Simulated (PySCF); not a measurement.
PySCF job for Ge(Cl)2 cation (Cl2Ge), SMILES [Cl][Ge][Cl] (connectivity only; charge and spin as stated), charge +1, multiplicity 2, PBE/def2-TZVPD. Geometry: PBE0-D3(BJ)/def2-TZVP. The spin state was assumed, not searched. The isomer is the one that the SMILES or the coordinates give; other isomers of the formula were not compared.

```python
import numpy as np
from pyscf import gto, scf, dft, lo
from pyscf.data import radii
from pyscf.prop.polarizability import uks as pol

mol = gto.M(
    atom='''
    Ge    0.00000000    0.00000000    0.53035921
    Cl    0.00000000   -1.80156376   -0.49916161
    Cl    0.00000000    1.80156376   -0.49916161
    ''',
    basis='def2-TZVPD',
    charge=1,
    spin=1,
    max_memory=1600,
    verbose=4,
)
mf = dft.UKS(mol, xc='pbe').density_fit(auxbasis='def2-universal-jkfit')
mf.grids.level = 3
mf.conv_tol = 1e-10
mf.max_cycle = 100
mf.kernel()
fine, coarse = mf.grids, dft.Grids(mol).set(level=1).build(with_non0tab=True)
for _ in range(3):  # follow internal instabilities
    mf.grids = coarse
    mo, _, stable, _ = mf.stability(return_status=True, nroots=4)
    mf.grids = fine
    if stable:
        break
    mf.kernel(mf.make_rdm1(mo, mf.mo_occ))
mf.analyze()

# [left out here: the lines that compute and print the populations, bond orders and multipoles]
```

Output:

```
PySCF version 2.14.0

[INPUT] verbose = 4
[INPUT] num. atoms = 3
[INPUT] num. electrons = 65
[INPUT] charge = 1
[INPUT] spin (= nelec alpha-beta = 2S) = 1
[INPUT] symmetry False subgroup None
[INPUT] Mole.unit = angstrom
[INPUT] Symbol           X                Y                Z      unit          X                Y                Z       unit  Magmom
[INPUT]  1 Ge     0.000000000000   0.000000000000   0.530359210000 AA    0.000000000000   0.000000000000   1.002233654541 Bohr   0.0
[INPUT]  2 Cl     0.000000000000  -1.801563760000  -0.499161610000 AA    0.000000000000  -3.404462102342  -0.943278734797 Bohr   0.0
[INPUT]  3 Cl     0.000000000000   1.801563760000  -0.499161610000 AA    0.000000000000   3.404462102342  -0.943278734797 Bohr   0.0

nuclear repulsion = 319.914247488453
number of shells = 50
number of NR pGTOs = 250
number of NR cGTOs = 146
basis = def2-TZVPD
ecp = {}


[settings echo left out]
init E= -2996.45646065838
  alpha nocc = 33  HOMO = -0.235515649264389  LUMO = -0.11373490410266
  beta  nocc = 32  HOMO = -0.345042791536455  LUMO = -0.235515649264379

WARN: HOMO -0.235515649264389 >= LUMO -0.235515649264379

cycle= 1 E= -2996.33443941467  delta_E= 0.122  |g|= 0.725  |ddm|= 1.27
  alpha nocc = 33  HOMO = -0.50237198874383  LUMO = -0.416848321839012
  beta  nocc = 32  HOMO = -0.499069041872172  LUMO = -0.486443457540818
  HOMO = -0.499069041872  LUMO = -0.486443457541  gap/eV = 0.34356
cycle= 2 E= -2995.50895863996  delta_E= 0.825  |g|= 1.56  |ddm|= 1.65
  alpha nocc = 33  HOMO = -0.491105418406896  LUMO = -0.34340859450829
  beta  nocc = 32  HOMO = -0.556588596221709  LUMO = -0.45984239822803
  HOMO = -0.491105418407  LUMO = -0.459842398228  gap/eV = 0.85071
cycle= 3 E= -2996.42755796203  delta_E= -0.919  |g|= 0.29  |ddm|=  1.4
  alpha nocc = 33  HOMO = -0.492394482947422  LUMO = -0.355323761202502
  beta  nocc = 32  HOMO = -0.523059046579694  LUMO = -0.459987955703063
  HOMO = -0.492394482947  LUMO = -0.459987955703  gap/eV = 0.88183
cycle= 4 E= -2996.47117051561  delta_E= -0.0436  |g|= 0.0829  |ddm|= 0.361
  alpha nocc = 33  HOMO = -0.491776324465313  LUMO = -0.351878713073372
  beta  nocc = 32  HOMO = -0.525312944540948  LUMO = -0.456714743684497
  HOMO = -0.491776324465  LUMO = -0.456714743684  gap/eV = 0.95407
cycle= 5 E= -2996.47528343012  delta_E= -0.00411  |g|= 0.0122  |ddm|= 0.0722
  alpha nocc = 33  HOMO = -0.492653316992509  LUMO = -0.352688218343253
  beta  nocc = 32  HOMO = -0.527282154067583  LUMO = -0.45724059915284
  HOMO = -0.492653316993  LUMO = -0.457240599153  gap/eV = 0.96363
cycle= 6 E= -2996.47535996684  delta_E= -7.65e-05  |g|= 0.00324  |ddm|= 0.0124
  alpha nocc = 33  HOMO = -0.492401493351586  LUMO = -0.352291269367569
  beta  nocc = 32  HOMO = -0.527202937402645  LUMO = -0.456617152063707
  HOMO = -0.492401493352  LUMO = -0.456617152064  gap/eV = 0.97374
cycle= 7 E= -2996.47536615429  delta_E= -6.19e-06  |g|= 0.000903  |ddm|= 0.00386
  alpha nocc = 33  HOMO = -0.492473151415194  LUMO = -0.352392002073376
  beta  nocc = 32  HOMO = -0.527187802663909  LUMO = -0.456642981610226
  HOMO = -0.492473151415  LUMO = -0.45664298161  gap/eV = 0.97499
cycle= 8 E= -2996.47536668058  delta_E= -5.26e-07  |g|= 0.000303  |ddm|= 0.00107
  alpha nocc = 33  HOMO = -0.492497899015575  LUMO = -0.352411913502888
  beta  nocc = 32  HOMO = -0.527178466476137  LUMO = -0.456653700755332
  HOMO = -0.492497899016  LUMO = -0.456653700755  gap/eV = 0.97537
cycle= 9 E= -2996.47536673275  delta_E= -5.22e-08  |g|= 7.17e-05  |ddm|= 0.000312
  alpha nocc = 33  HOMO = -0.492490369973822  LUMO = -0.352407953761425
  beta  nocc = 32  HOMO = -0.527180035534716  LUMO = -0.456643317422689
  HOMO = -0.492490369974  LUMO = -0.456643317423  gap/eV = 0.97545
cycle= 10 E= -2996.47536673613  delta_E= -3.38e-09  |g|= 1.05e-05  |ddm|= 9.06e-05
  alpha nocc = 33  HOMO = -0.49249080992233  LUMO = -0.352409515615363
  beta  nocc = 32  HOMO = -0.5271792878816  LUMO = -0.456644164143853
  HOMO = -0.492490809922  LUMO = -0.456644164144  gap/eV = 0.97544
cycle= 11 E= -2996.47536673622  delta_E= -9e-11  |g|= 2.36e-06  |ddm|= 2.02e-05
  alpha nocc = 33  HOMO = -0.492490581493115  LUMO = -0.352409503996579
  beta  nocc = 32  HOMO = -0.527179921514317  LUMO = -0.456644157896502
  HOMO = -0.492490581493  LUMO = -0.456644157897  gap/eV = 0.97543
Extra cycle  E= -2996.47536673621  delta_E= 9.09e-12  |g|= 4.67e-06  |ddm|= 8.69e-06
converged SCF energy = -2996.47536673621  <S^2> = 0.75286399  2S+1 = 2.0028619
tot grids = 20048
uhf_internal: lowest eigs of H = [0.65310118 0.71199359 0.72250162 0.73140282]
<class 'pyscf.df.df_jk.DFUKS'> wavefunction is stable in the internal stability analysis
**** SCF Summaries ****
Total Energy =                       -2996.475366736211981
Nuclear Repulsion Energy =             319.914247488452986
One-electron Energy =                -4785.939745515668619
Two-electron Energy =                 1469.550131291003709
Two-electron Coulomb Energy =         1604.129752801616178
[...]
spin_pop of  2 Cl 4dyz      0.00023
spin_pop of  2 Cl 4dz^2     0.00006
spin_pop of  2 Cl 4dxz     -0.00002
spin_pop of  2 Cl 4dx2-y2   -0.00002
spin_pop of  2 Cl 5dxy      0.00001
spin_pop of  2 Cl 5dyz      0.00001
spin_pop of  2 Cl 5dz^2     0.00005
spin_pop of  2 Cl 5dxz     -0.00000
spin_pop of  2 Cl 5dx2-y2    0.00001
spin_pop of  2 Cl 4f-3      0.00003
spin_pop of  2 Cl 4f-2      0.00005
spin_pop of  2 Cl 4f-1      0.00006
spin_pop of  2 Cl 4f+0      0.00004
spin_pop of  2 Cl 4f+1      0.00000
spin_pop of  2 Cl 4f+2      0.00010
spin_pop of  2 Cl 4f+3      0.00001
 ** Mulliken Spin Density (per atom)  **
spin density of  0 Ge =      0.54276
spin density of  1 Cl =      0.22862
spin density of  2 Cl =      0.22862
 ** Mulliken pop alpha/beta on meta-lowdin orthogonal AOs **
 ** Mulliken pop       alpha | beta **
pop of  0 Ge 1s        0.99999 | 0.99999
pop of  0 Ge 2s        0.99983 | 0.99982
pop of  0 Ge 3s        0.99943 | 0.99942
pop of  0 Ge 4s        0.88555 | 0.59175
pop of  0 Ge 5s        0.00610 | 0.00494
pop of  0 Ge 6s        0.00053 | 0.00042
pop of  0 Ge 7s        0.00073 | 0.00050
pop of  0 Ge 2px       0.99997 | 0.99997
pop of  0 Ge 2py       0.99997 | 0.99997
pop of  0 Ge 2pz       0.99997 | 0.99997
pop of  0 Ge 3px       0.99989 | 0.99990
pop of  0 Ge 3py       0.99988 | 0.99989
pop of  0 Ge 3pz       0.99990 | 0.99989
pop of  0 Ge 4px       0.18929 | 0.17443
pop of  0 Ge 4py       0.28261 | 0.29102
pop of  0 Ge 4pz       0.42328 | 0.18622
pop of  0 Ge 5px       0.00306 | 0.00276
pop of  0 Ge 5py       0.00956 | 0.00964
pop of  0 Ge 5pz       0.00604 | 0.00324
pop of  0 Ge 6px       0.00018 | 0.00015
pop of  0 Ge 6py       0.00018 | 0.00017
pop of  0 Ge 6pz       0.00021 | 0.00017
pop of  0 Ge 3dxy      0.99965 | 0.99969
pop of  0 Ge 3dyz      0.99946 | 0.99959
pop of  0 Ge 3dz^2     0.99965 | 0.99973
pop of  0 Ge 3dxz      0.99969 | 0.99979
pop of  0 Ge 3dx2-y2    0.99953 | 0.99931
pop of  0 Ge 4dxy      0.00277 | 0.00270
pop of  0 Ge 4dyz      0.00267 | 0.00288
pop of  0 Ge 4dz^2     0.00206 | 0.00235
pop of  0 Ge 4dxz      0.00094 | 0.00130
pop of  0 Ge 4dx2-y2    0.00282 | 0.00100
pop of  0 Ge 5dxy      0.00095 | 0.00093
pop of  0 Ge 5dyz      0.00085 | 0.00094
pop of  0 Ge 5dz^2     0.00080 | 0.00117
pop of  0 Ge 5dxz      0.00054 | 0.00080
pop of  0 Ge 5dx2-y2    0.00104 | 0.00048
pop of  0 Ge 6dxy      0.00018 | 0.00016
pop of  0 Ge 6dyz      0.00032 | 0.00030
pop of  0 Ge 6dz^2     0.00019 | 0.00010
pop of  0 Ge 6dxz      0.00003 | 0.00002
pop of  0 Ge 6dx2-y2    0.00020 | 0.00017
pop of  0 Ge 7dxy      0.00058 | 0.00055
pop of  0 Ge 7dyz      0.00028 | 0.00024
pop of  0 Ge 7dz^2     0.00032 | 0.00032
pop of  0 Ge 7dxz      0.00009 | 0.00009
pop of  0 Ge 7dx2-y2    0.00025 | 0.00024
pop of  0 Ge 4f-3      0.00060 | 0.00065
pop of  0 Ge 4f-2      0.00039 | 0.00043
pop of  0 Ge 4f-1      0.00074 | 0.00089
pop of  0 Ge 4f+0      0.00027 | 0.00025
pop of  0 Ge 4f+1      0.00001 | 0.00001
pop of  0 Ge 4f+2      0.00099 | 0.00086
pop of  0 Ge 4f+3      0.00076 | 0.00081
pop of  1 Cl 1s        0.99999 | 0.99999
pop of  1 Cl 2s        0.99981 | 0.99981
pop of  1 Cl 3s        0.93544 | 0.93675
pop of  1 Cl 4s        0.00109 | 0.00104
pop of  1 Cl 5s        0.00040 | 0.00027
pop of  1 Cl 6s        0.00013 | 0.00007
pop of  1 Cl 2px       0.99995 | 0.99995
pop of  1 Cl 2py       0.99994 | 0.99994
pop of  1 Cl 2pz       0.99995 | 0.99994
pop of  1 Cl 3px       0.89445 | 0.90195
pop of  1 Cl 3py       0.79964 | 0.75227
pop of  1 Cl 3pz       0.93224 | 0.74438
pop of  1 Cl 4px       0.00175 | 0.00148
pop of  1 Cl 4py       0.00309 | 0.00248
pop of  1 Cl 4pz       0.00257 | 0.00192
pop of  1 Cl 5px       0.00027 | 0.00026
pop of  1 Cl 5py       0.00028 | 0.00016
pop of  1 Cl 5pz       0.00027 | 0.00026
pop of  1 Cl 6px       0.00014 | 0.00015
pop of  1 Cl 6py       0.00007 | 0.00008
pop of  1 Cl 6pz       0.00014 | 0.00014
pop of  1 Cl 7px       0.00003 | 0.00003
pop of  1 Cl 7py       0.00008 | 0.00007
pop of  1 Cl 7pz       0.00005 | 0.00004
pop of  1 Cl 3dxy      0.00247 | 0.00253
pop of  1 Cl 3dyz      0.00399 | 0.00439
pop of  1 Cl 3dz^2     0.00180 | 0.00178
pop of  1 Cl 3dxz      0.00081 | 0.00077
pop of  1 Cl 3dx2-y2    0.00332 | 0.00323
pop of  1 Cl 4dxy      0.00024 | 0.00028
pop of  1 Cl 4dyz      0.00052 | 0.00029
pop of  1 Cl 4dz^2     0.00032 | 0.00026
pop of  1 Cl 4dxz      0.00011 | 0.00013
pop of  1 Cl 4dx2-y2    0.00039 | 0.00041
pop of  1 Cl 5dxy      0.00002 | 0.00001
pop of  1 Cl 5dyz      0.00012 | 0.00011
pop of  1 Cl 5dz^2     0.00013 | 0.00008
pop of  1 Cl 5dxz      0.00004 | 0.00004
pop of  1 Cl 5dx2-y2    0.00010 | 0.00009
pop of  1 Cl 4f-3      0.00014 | 0.00011
pop of  1 Cl 4f-2      0.00013 | 0.00008
pop of  1 Cl 4f-1      0.00020 | 0.00015
pop of  1 Cl 4f+0      0.00011 | 0.00007
pop of  1 Cl 4f+1      0.00000 | 0.00000
pop of  1 Cl 4f+2      0.00026 | 0.00017
pop of  1 Cl 4f+3      0.00011 | 0.00009
pop of  2 Cl 1s        0.99999 | 0.99999
pop of  2 Cl 2s        0.99981 | 0.99981
pop of  2 Cl 3s        0.93544 | 0.93675
pop of  2 Cl 4s        0.00109 | 0.00104
pop of  2 Cl 5s        0.00040 | 0.00027
pop of  2 Cl 6s        0.00013 | 0.00007
pop of  2 Cl 2px       0.99995 | 0.99995
pop of  2 Cl 2py       0.99994 | 0.99994
pop of  2 Cl 2pz       0.99995 | 0.99994
pop of  2 Cl 3px       0.89445 | 0.90195
pop of  2 Cl 3py       0.79964 | 0.75227
pop of  2 Cl 3pz       0.93224 | 0.74438
pop of  2 Cl 4px       0.00175 | 0.00148
pop of  2 Cl 4py       0.00309 | 0.00248
pop of  2 Cl 4pz       0.00257 | 0.00192
pop of  2 Cl 5px       0.00027 | 0.00026
pop of  2 Cl 5py       0.00028 | 0.00016
pop of  2 Cl 5pz       0.00027 | 0.00026
pop of  2 Cl 6px       0.00014 | 0.00015
pop of  2 Cl 6py       0.00007 | 0.00008
pop of  2 Cl 6pz       0.00014 | 0.00014
pop of  2 Cl 7px       0.00003 | 0.00003
pop of  2 Cl 7py       0.00008 | 0.00007
pop of  2 Cl 7pz       0.00005 | 0.00004
pop of  2 Cl 3dxy      0.00247 | 0.00253
pop of  2 Cl 3dyz      0.00399 | 0.00439
pop of  2 Cl 3dz^2     0.00180 | 0.00178
pop of  2 Cl 3dxz      0.00081 | 0.00077
pop of  2 Cl 3dx2-y2    0.00332 | 0.00323
pop of  2 Cl 4dxy      0.00024 | 0.00028
pop of  2 Cl 4dyz      0.00052 | 0.00029
pop of  2 Cl 4dz^2     0.00032 | 0.00026
pop of  2 Cl 4dxz      0.00011 | 0.00013
pop of  2 Cl 4dx2-y2    0.00039 | 0.00041
pop of  2 Cl 5dxy      0.00002 | 0.00001
pop of  2 Cl 5dyz      0.00012 | 0.00011
pop of  2 Cl 5dz^2     0.00013 | 0.00008
pop of  2 Cl 5dxz      0.00004 | 0.00004
pop of  2 Cl 5dx2-y2    0.00010 | 0.00009
pop of  2 Cl 4f-3      0.00014 | 0.00011
pop of  2 Cl 4f-2      0.00013 | 0.00008
pop of  2 Cl 4f-1      0.00020 | 0.00015
pop of  2 Cl 4f+0      0.00011 | 0.00007
pop of  2 Cl 4f+1      0.00000 | 0.00000
pop of  2 Cl 4f+2      0.00026 | 0.00017
pop of  2 Cl 4f+3      0.00011 | 0.00009
In total            33.00000 | 32.00000
 [note: PySCF takes these on meta-Lowdin orbitals]
 ** Mulliken atomic charges   ( Nelec_alpha | Nelec_beta ) **
charge of  0Ge =      0.89119  (    15.82579     15.28302 )
charge of  1Cl =      0.05440  (     8.58711      8.35849 )
charge of  2Cl =      0.05440  (     8.58711      8.35849 )

WARN: System has nonzero charge 1; the dipole moment is origin-dependent.
Location of origin: [0. 0. 0.]

Dipole moment(X, Y, Z, Debye): -0.00000,  0.00000,  1.06187
Mulliken charges [0.9433 0.0284 0.0284] spin [0.5343 0.2329 0.2329]
lowdin charges [0.4174 0.2913 0.2913] spin [0.4954 0.2523 0.2523]
meta_lowdin charges [0.8912 0.0544 0.0544] spin [0.5428 0.2286 0.2286]
bond order Ge1-Cl2: Mayer 1.323, Wiberg (Lowdin) 2.362
bond order Ge1-Cl3: Mayer 1.323, Wiberg (Lowdin) 2.362
bond order Cl2-Cl3: Mayer 0.118, Wiberg (Lowdin) 0.409
dipole / D [-0.      0.      1.0619] traceless quadrupole (Buckingham) / D A [[-4.6353  0.     -0.    ]
 [ 0.      6.5181 -0.    ]
 [-0.     -0.     -1.8828]]
ESP charges [0.6754 0.1623 0.1623]
Isotropic polarizability 52.5336415654
Polarizability anisotropy 36.6544991639
```

Self-consistency was reached.
